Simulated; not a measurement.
Values are calculated unless marked as measured or tabulated.
Species: S4+. Configuration: [Ne] 3s2.

Code: a radial shooting solver on a logarithmic mesh with Libxc functionals. Model: scalar-relativistic Kohn-Sham, LB94 model potential, spin-polarised, spherical densities, finite nucleus; Fermi nuclear charge, rms radius 3.2611 fm.

Energy parts (eV):
kinetic: 10853.217
electron-nucleus: -24989.832
Hartree: 4046.580
(The LB94 potential has no energy functional, so no total or exchange-correlation energy is given.)

Orbitals (lengths in bohr, moments of r in powers of bohr; r(90%) holds 90 % of the orbital's charge):
orbital  occ.  eigenvalue (eV)  r(90%)   <1/r>
1s          2        -2516.597   0.172   15.69
2s          2        -286.2731   0.745   3.064
2p          6        -231.7982   0.727   2.991
3s          2         -73.4073    2.14  0.9680
3p          0         -61.0096    2.33  0.8869
3d          0         -44.0284    2.66  0.7145
4s          0         -33.9061    4.30  0.4698
4f          0         -21.8314    4.97  0.3302

The highest occupied level is 3s at -73.407 eV. The density falls to 0.001 e/bohr^3 at r = 2.78 bohr.

The run behind this took 2.2 s (wall time) on one thread (processor not recorded).
